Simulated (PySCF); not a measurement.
(OMe)3Zr-S-SiH3: computed shieldings and shifts

(OMe)3Zr-S-SiH3, C3H12O3SSiZr, point group C1.

Geometry:
| atom | x (Å) | y (Å) | z (Å) |
| --- | --- | --- | --- |
| Zr1 | 0.187 | 0.235 | 0.363 |
| O2 | -0.767 | 0.540 | -1.269 |
| C3 | -1.432 | 0.750 | -2.464 |
| O4 | 1.469 | -1.174 | 0.153 |
| C5 | 2.410 | -2.185 | 0.088 |
| O6 | 1.012 | 1.822 | 1.047 |
| C7 | 1.655 | 2.974 | 1.465 |
| S8 | -1.510 | -0.454 | 2.044 |
| Si9 | -2.741 | -1.624 | 0.755 |
| H10 | -2.501 | 0.953 | -2.283 |
| H11 | -1.009 | 1.613 | -3.007 |
| H12 | -1.359 | -0.136 | -3.119 |
| H13 | 2.555 | -2.526 | -0.952 |
| H14 | 2.090 | -3.055 | 0.688 |
| H15 | 3.387 | -1.846 | 0.476 |
| H16 | 2.727 | 2.947 | 1.204 |
| H17 | 1.574 | 3.089 | 2.560 |
| H18 | 1.210 | 3.870 | 0.997 |
| H19 | -3.439 | -2.669 | 1.561 |
| H20 | -1.932 | -2.317 | -0.300 |
| H21 | -3.772 | -0.790 | 0.065 |

GIAO calculations in PySCF 2.14.0 with density-fitted response routines on the PBE0-D3(BJ)/def2-SVP structure: isolated species, scalar relativity only through the core potential, equivalent atoms averaged; basis pcSseg-1 (def2-TZVP on Zr).

Question: Give the isotropic shieldings (ppm) with PBE0, wB97X-D.

Answer: 
```json
{"atoms": "S8", "environment": "sulfur bonded to Si, Zr", "PBE0": "623", "wB97X-D": "642"}
{"atoms": "Si9", "environment": "silicon bonded to S, 3 H", "PBE0": "411.4", "wB97X-D": "411.0"}
{"atoms": "O2/O4/O6", "environment": "oxygen bonded to C, Zr", "PBE0": "127.1", "wB97X-D": "139.5"}
{"atoms": "C3/C5/C7", "environment": "carbon bonded to O, 3 H", "PBE0": "122.0", "wB97X-D": "123.1"}
{"atoms": "H19/H20/H21", "environment": "hydrogen on a silicon bonded to S", "PBE0": "26.42", "wB97X-D": "26.62"}
{"atoms": "H10/H11/H12/H13/H14/H15/H16/H17/H18", "environment": "hydrogen on a carbon bonded to O", "PBE0": "27.23", "wB97X-D": "27.43"}
{"atoms": "HOMO–LUMO gap (eV)", "environment": "–", "PBE0": "6.43", "wB97X-D": "9.96"}
```

Question: And the chemical shifts, against references computed in the same way?

Answer: 
| atoms | nucleus, reference | PBE0 | wB97X-D |
| --- | --- | --- | --- |
| S8 | ³³S, CS2 | -128 | -149 |
| Si9 | ²⁹Si, TMS | -59.4 | -58.1 |
| O2/O4/O6 | ¹⁷O, H2O | 207.5 | 193.7 |
| C3/C5/C7 | ¹³C, TMS | 62.4 | 61.4 |
| H19/H20/H21 | ¹H, TMS | 4.85 | 4.76 |
| H10/H11/H12/H13/H14/H15/H16/H17/H18 | ¹H, TMS | 4.04 | 3.95 |

Question: Which part of the shielding of S8 depends on the functional?

Answer: Diamagnetic: PBE0 1063, wB97X-D 1063 ppm; paramagnetic: PBE0 -439, wB97X-D -421 ppm. The diamagnetic part, set mainly by inner electrons, hardly moves; the paramagnetic part goes with low-lying magnetically allowed excitations and carries the spread.

Zr is described by an effective core potential, so it has no shielding of its own here; spin–orbit effects on the atoms bonded to it, which can be large, are absent, and the values of these neighbours are rough. Experimental scales use liquid or dissolved standards, which lie at an offset from isolated H2O (liquid H2O: subtract about 36 ppm).

Wall-clock times with 21 atoms in the input: wB97X-D/pcSseg-1 Zr:def2-TZVP NMR shielding, 58 s; PBE0/pcSseg-1 Zr:def2-TZVP NMR shielding, 66 s. They ran on one thread of Intel Xeon 6975P-C. Each time covers all that its run computed. The hosts were shared with other jobs, which can slow a run.
